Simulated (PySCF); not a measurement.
Metal series MCl4-, each in one or more spin states. Gas-phase values, no solvent. Multiplicities are imposed; where one is given, others were not computed.

B3LYP has the VWN-RPA correlation part, as in Gaussian. 

A: M = Co, multiplicity 3 ([Co(Cl)4]- (excited triplet))
B: M = Cu, multiplicity 1 ([Cu(Cl)4]-)
C: M = Co, multiplicity 5
D: M = Ni, multiplicity 4
E: M = Ni, multiplicity 2 ([Ni(Cl)4]- (excited doublet))

Task: Rank these by charge on the central atom (meta-Löwdin) (lowest first), as PySCF with B3LYP-D3(BJ)/def2-TZVP // TPSS-D3(BJ)/def2-SVP gives it.

Result: B (1.00 e), E (1.05 e), A (1.11 e), D (1.19 e), C (1.27 e)
